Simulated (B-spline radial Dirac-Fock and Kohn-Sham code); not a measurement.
## Binding energies of Bk³⁺

System: the Bk³⁺ ion in the configuration 1s2 2s2 2p6 3s2 3p6 3d10 4s2 4p6 4d10 4f14 5s2 5p6 5d10 5f7 6s2 6p6 7p1 (an excited configuration); nuclear rms radius 5.8153 fm (A = 247).

These are calculated numbers from a radial atomic solver; the model is relaxed Dirac-Fock hole states (ΔSCF) with Breit and QED corrections and a finite nucleus. Correlation energy is missing from these numbers. Energies are counted from the vacuum level.

All terms are in eV, carry their sign (relaxation lowers the binding energy) and add up to the binding energy; ⟨r⟩ is the mean radius of the orbital in the initial state.

```csv
subshell,−ε (Koopmans),relaxation,Gaunt,retardation,QED,binding energy,⟨r⟩ (bohr)
K,132593.0,-109.88,-640.76,62.36,-309.87,131594.8,0.013
L1,25505.3,-65.81,-80.18,6.36,-53.11,25312.6,0.052
L2,24616.5,-72.06,-134.54,12.23,-5.58,24416.5,0.042
L3,19615.1,-64.83,-82.70,20.31,-7.26,19480.6,0.053
M1,6665.8,-37.67,-16.24,1.32,-12.47,6600.7,0.136
M2,6260.5,-39.42,-27.08,1.97,-1.69,6194.3,0.127
M3,5081.2,-35.43,-16.12,4.18,-1.99,5031.9,0.147
M4,4451.3,-39.37,-12.04,1.20,0.83,4401.9,0.126
M5,4221.2,-38.10,-8.48,1.31,0.27,4176.2,0.132
N1,1826.7,-18.04,-3.83,0.31,-3.37,1801.7,0.293
N2,1639.6,-18.27,-6.49,0.44,-0.38,1614.9,0.291
N3,1320.2,-16.18,-3.46,1.02,-0.48,1301.1,0.327
N4,1024.3,-16.58,-2.04,0.16,0.25,1006.1,0.322
N5,966.3,-15.99,-1.17,0.20,0.11,949.5,0.333
N6,576.1,-17.07,0.01,-0.11,0.24,559.2,0.318
N7,560.6,-16.75,0.41,-0.10,0.18,544.3,0.324
O1,460.4,-7.49,-0.86,0.06,-0.86,451.2,0.605
O2,382.4,-7.19,-1.44,0.08,-0.07,373.8,0.626
O3,302.5,-6.06,-0.67,0.23,-0.09,295.9,0.702
O4,185.1,-5.28,-0.24,0.01,0.07,179.7,0.774
O5,172.9,-4.96,-0.07,0.02,0.04,167.9,0.801
"O6,7",47.32,-2.86,0.16,-0.03,0.04,44.63,1.116
P1,100.9,-1.60,-0.16,0.01,-0.18,98.97,1.318
P2,74.55,-1.42,-0.24,0.01,-0.01,72.88,1.434
P3,59.43,-1.01,-0.09,0.04,-0.01,58.35,1.642
"Q2,3",21.32,-0.01,-0.02,0.00,0.00,21.28,3.912
```

For the deepest level, K (1s), the Breit terms make up -0.440 % of the binding energy, QED -0.235 % and orbital relaxation -0.083 %.
